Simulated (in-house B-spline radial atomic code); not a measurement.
**The polonium ion Po⁸⁺: [Kr] 4d10 4f14 5s1 5p6 (5d3/2)3 (5d5/2)6 (with a hole in an inner shell)**

All numbers are computed (Dirac-Hartree-Fock, average of the jj configuration; Fermi nucleus of rms radius 5.5628 fm) with a B-spline radial code for spherical atoms, not measured.

Z_r = [3n² - l(l+1)]/(2<r>); Z_e = n√(-2ε); the last column is Slater's effective charge. Values are occupation-weighted means over j. An effective charge above Z reflects the relativistic contraction of the inner shells.

| shell | electrons | ε (eV) | <r> (bohr) | Z_r | Z_e | Slater |
| --- | --- | --- | --- | --- | --- | --- |
| 1s | 2 | -93860 | 0.01554 | 96.53 | 83.06 | 83.70 |
| 2s | 2 | -17193 | 0.06465 | 92.81 | 71.10 | 79.85 |
| 2p | 6 | -14861 | 0.05907 | 84.65 | 66.10 | 79.85 |
| 3s | 2 | -4337 | 0.1679 | 80.41 | 53.56 | 72.75 |
| 3p | 6 | -3653.2 | 0.1697 | 73.66 | 49.16 | 72.75 |
| 3d | 10 | -2894.1 | 0.1552 | 67.65 | 43.75 | 62.85 |
| 4s | 2 | -1139.7 | 0.37 | 64.86 | 36.61 | 56.25 |
| 4p | 6 | -909.64 | 0.3923 | 58.63 | 32.71 | 56.25 |
| 4d | 10 | -624.57 | 0.4126 | 50.90 | 27.10 | 44.85 |
| 4f | 14 | -319.51 | 0.4258 | 42.27 | 19.38 | 33.45 |
| 5s | 1 | -311.6 | 0.8078 | 46.42 | 23.93 | 26.70 |
| 5p | 6 | -237.64 | 0.9015 | 40.49 | 20.90 | 26.70 |
| 5d | 9 | -150.29 | 1.081 | 31.92 | 16.62 | 14.20 |

The least bound orbital is 5d5/2 at -149 eV, and it is also the most diffuse (<r> = 1.09 bohr). The part-filled 5s shell lies below the filled 5p shell in orbital energy.

For the 1s electron the small component carries 10.3 % of the norm, the zero-frequency Breit interaction raises the level by 372.7 eV, self-energy by 244.5 eV, and vacuum polarisation lowers it by 53.78 eV.

Run time: the run behind this took 1.3 s of wall time on one thread (processor not recorded).
